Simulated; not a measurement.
Reaction (homolysis of the B–C bond): `BCCOC` → `[BH2]`• + `[CH2]COC`•

Program: an electronic-structure code. Geometries: PBE0-D4/def2-TZVP. ΔE: electronic, gas phase. CCSD(T)/CBS is the MP2 limit (def2-TZVPP, def2-QZVPP) plus CCSD(T) − MP2 in def2-TZVPP, frozen cores. This one scheme is used for every species. Functionals use def2-TZVPP. B3LYP here is the variant with VWN-RPA as its local correlation; programs differ in this. Open shells (•) are unrestricted, without spin–orbit coupling. Each species was taken in one conformer, which may not be the lowest.

| level | ΔE (eV) | difference from CCSD(T)/CBS |
| --- | --- | --- |
| BHLYP-D4 | 4.50 | -0.24 |
| CAM-B3LYP-D4 | 4.63 | -0.11 |
| ωB97X-V | 4.78 | 0.04 |
| PBE0 | 4.59 | -0.15 |
| B3LYP | 4.48 | -0.26 |
| HF/def2-TZVPP | 3.43 | -1.31 |
| MP2/def2-TZVPP | 4.78 | 0.04 |
| CCSD/def2-TZVPP | 4.55 | -0.19 |
| MP2/CBS(def2) | 4.87 | 0.13 |
| CCSD/CBS(def2) | 4.64 | -0.10 |
| CCSD(T)/CBS | 4.74 | 0 |

Largest T1 diagnostic among the species: 0.011.

At CCSD(T), def2-SVP lies −0.11 eV from the extrapolated value and def2-TZVPP −0.09 eV: correlation converges slowly with the basis, and small sets miss more of it in the bonded molecule than in its fragments. Leaving LDA and LC-ωPBE aside and taking each functional with its dispersion term where it has one, the values, not all of them listed here, spread over 0.40 eV, from r2SCAN0-D4 to ωB97M-V. LDA lies +0.73 eV from PBE without D4, its usual overbinding. In def2-TZVPP, CCSD(T) changes the Hartree–Fock value by +1.22 eV (the triples alone add +0.10 eV) and MP2 changes it by +1.34 eV; breaking electron pairs costs correlation energy, which Hartree–Fock lacks.

CCSD(T)/CBS has its own doubt, a few kJ/mol and more with outer-core shells, so smaller differences from it don't rank the levels.

Wall times of runs on species here (3 to 14 atoms): LC-wPBE/def2-TZVPP single point (3 runs), 0.81 to 11 s each; CAM-B3LYP-D4/def2-TZVPP single point (3 runs), 0.65 to 11 s each; CCSD(T)/def2-SVP single point (3 runs), 0.46 to 27 s each; B97M-V/def2-TZVPP single point (3 runs), 2.6 to 25 s each; PBE0-D4/def2-TZVP relaxation (3 runs), 2.3 to 71 s each; PBE0-D4/def2-TZVP vibrational analysis (3 runs), 1.7 s to 6.3 min each. They ran on 2 to 4 threads of AMD EPYC 7R13 or Intel Xeon at 2.6 GHz (where recorded). Some hosts were shared, so the times are rough. The program was a development build.
